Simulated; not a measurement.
The gradient vanishes at this geometry of Si(Me)4 (point group Td).

```xyz
17

C     -0.3413    -1.2515    -1.3574
Si    -0.0001     0.0000     0.0000
C     -0.0565     1.7337    -0.7185
C     -1.3013    -0.1634     1.3437
C      1.6992    -0.3188     0.7323
H     -1.3251    -1.0897    -1.8064
H     -0.3177    -2.2732    -0.9684
H      0.4034    -1.1825    -2.1552
H      0.6900     1.8592    -1.5076
H      0.1418     2.4867     0.0492
H     -1.0370     1.9508    -1.1513
H     -2.3045     0.0150     0.9466
H     -1.2916    -1.1643     1.7841
H     -1.1303     0.5557     2.1495
H      1.7646    -1.3243     1.1571
H      2.4805    -0.2277    -0.0274
H      1.9264     0.3942     1.5296
```
Charge 0, spin multiplicity 1.

Minimum or saddle, according to PBE0/def2-TZVP, restricted?

Minimum. Harmonic wavenumbers (cm⁻¹): 142, 165, 165, 165, 183, 183, 231, 231, 231, 592, 672, 672 (the lowest ones).
